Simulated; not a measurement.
**Ligand exchange: Cd(CH3)Cl + GeH2(CH3)(SH) → Cd(CH3)(SH) + GeH2(CH3)Cl**

Species: Cd(CH3)Cl, singlet; GeH2(CH3)(SH), singlet; Cd(CH3)(SH), singlet; GeH2(CH3)Cl, singlet. The partners trade Cl for SH: Cd–Cl and Ge–SH bonds give way to Cd–SH and Ge–Cl.

Shapes, held fixed at every level: PBE0-D4/def2-TZVP. Flexible molecules stand in one conformer, not always the lowest. Programs: an electronic-structure code. Electronic energies: no zero-point or thermal term.

| level | kind | ΔE (kJ/mol) | less CCSD(T)/def2-TZVPP | core time (sum over the molecules) |
| --- | --- | --- | --- | --- |
| SPW92/def2-TZVPP | LDA | +5.1 | -2.5 | 9.3 s |
| B3LYP-D4/def2-TZVPP | global hybrid | +8.4 | +0.8 | 37 s |
| BHLYP-D4/def2-TZVPP | global hybrid | +10.1 | +2.5 | 23 s |
| wB97M-V/def2-TZVPP | range-separated hybrid | +7.6 | 0.0 | 80 s |
| MP2/def2-TZVPP | perturbation theory | +5.2 | -2.4 | – |
| CCSD/def2-TZVPP | coupled cluster or CI | +8.7 | +1.1 | – |
| CCSD(T)/def2-TZVPP | coupled cluster or CI | +7.6 | 0.0 | 7.5 min |

The highest level, CCSD(T)/def2-TZVPP, gives ΔE = +7.6 kJ/mol; the levels span +5.1 to +10.1. The column of differences is taken from that level and isn't an error. No measured value is set beside it here. For atoms past krypton def2 sets carry core potentials with scalar relativity. Relativity is left out for Ge unless named. Correlated rows may include outer-core shells of Cd, Ge, which these sets cover unevenly. Core time is wall time times threads, on shared x86 and Arm servers, and rough.

Time and hardware: 23 timed runs behind this (inputs of 6 to 9 atoms) took 0.5 s to 1.9 min of wall time each (median 5.5 s), on 2 threads of AMD EPYC 7R13 (where recorded), plus one NVIDIA H100 GPU for one of the runs. Some hosts and some GPUs were shared with other jobs. The program was a development build.
